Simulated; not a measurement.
Results of a calculation; reference values are marked as such.
Species: neutral uranium. Configuration: [Rn] 5f2 6d1 7s2 7p1 (not the ground configuration). Level of theory: Dirac Kohn-Sham, PBE, spin-unpolarised, spherical densities, finite nucleus; open shells fill j = l - 1/2 first; Fermi nuclear charge, rms radius 5.8571 fm (a radial shooting solver on a logarithmic mesh with Libxc functionals).

Spin-orbit splittings of the eigenvalues, e(l+1/2) - e(l-1/2), with zeta = 2 splitting/(2l+1) and mean radii in bohr:

shell  occ.  splitting (eV)  zeta (eV)  <r> j=l-1/2  <r> j=l+1/2
2p        6            3827       2551      0.04577      0.05599
3p        6           881.6      587.7       0.1382       0.1566
3d       10           178.9      71.57       0.1351       0.1405
4p        6           229.8      153.2       0.3183       0.3548
4d       10           42.29      16.92       0.3516       0.3626
4f       14           11.02      3.148       0.3520       0.3574
5p        6           54.40      36.26       0.6946       0.7731
5d       10           8.108      3.243       0.8656       0.8933
5f        2          0.9212     0.2632        1.375        1.411
6p        6           9.387      6.258        1.621        1.843
6d        1          0.6700     0.2680        2.781        2.935
7p        1          0.7868     0.5246        4.835        5.648

Time and hardware: the run behind this took 0.19 s of wall time on one thread of Arm Neoverse V2. The host was shared, so the time is rough.
